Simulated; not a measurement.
**Relative stability**

The two ends of one reaction step of C$_{2}$H$_{8}$GaN, singlet (PBE0-D4/def2-TZVP).

A:

```
12
angstrom
Ga -0.1821 -0.3925 -0.3803
N 1.0626 0.6688 1.0380
C 0.8944 -1.7606 -0.8385
H 1.9105 0.1115 1.0601
C -1.8006 0.7030 -0.4062
H 0.6850 0.7111 1.9778
H 1.3085 1.6110 0.7562
H 1.8869 -1.8760 -0.4121
H 0.6134 -2.5297 -1.5481
H -2.5337 0.2767 -1.0931
H -1.5847 1.7214 -0.7373
H -2.2603 0.7551 0.5835
```

B:

```csv
atom,x (Å),y (Å),z (Å)
Ga1,0.0715,0.0892,0.0776
N2,1.0182,1.2697,1.0959
C3,0.9743,-1.5865,-0.4170
H4,1.9780,-1.6458,0.0070
C5,-1.7573,0.6103,-0.4246
H6,1.9597,1.1142,1.4139
H7,0.6647,2.1579,1.4086
H8,0.4022,-2.4501,-0.0686
H9,1.0556,-1.6721,-1.5037
H10,-1.8655,0.6352,-1.5120
H11,-2.0204,1.5936,-0.0311
H12,-2.4813,-0.1158,-0.0461
```

Computed with an electronic-structure code (basis: def2-TZVPP); correlated methods freeze the cores. Filled d shells of the heavier atoms are correlated. The def2 sets are not built for correlating such inner shells, so the correlated values are less sure here. B3LYP uses VWN-RPA correlation.

(1) Which structure is lower at CCSD(T), and by how much? (Judge from chemistry; the value comes from the calculation.)

The T1 diagnostic stays at or below 0.014. The restricted Hartree–Fock reference is unstable towards an unrestricted one at one or more of these structures.

Answers

(1) By the calculation: B, by 1.980 eV (electronic energy, against the other). By their contacts, A is C₂H₈GaN ([CH2][Ga]([CH3])[NH3]) and B is C₂H₈GaN ([CH3][Ga]([CH3])[NH2]).

All methods give the same order:

| method | E(B) − E(A) (eV) |
| --- | --- |
| SPW92 | -1.862 |
| PBE-D4 | -1.889 |
| BLYP-D4 | -1.884 |
| r2SCAN-D4 | -1.977 |
| B97M-V | -1.989 |
| PBE0-D4 | -2.020 |
| B3LYP-D4 | -1.994 |
| r2SCAN0-D4 | -2.066 |
| BHLYP-D4 | -2.137 |
| CAM-B3LYP-D4 | -2.092 |
| wB97X-V | -2.137 |
| wB97M-V | -2.042 |
| B2PLYP | -2.007 |
| PBE-QIDH | -2.088 |
| RPA on PBE | -1.943 |
| HF | -2.301 |
| MP2 | -2.011 |
| CCSD | -2.053 |
| CCSD(T) | -1.980 |

Labels in which every atom is bracketed show which atoms are joined, not bond orders.

For scale, one of the runs: CCSD(T)/def2-TZVPP, 253 basis functions, launched by `dft run in.yaml --threads 8 --pin off --events-out ev --progress --plain --max-ram 19148MiB`. Hardware: 8 CPU threads of an Arm Neoverse V1, shared host. Wall time 110 s; peak host memory 5.7 GiB.
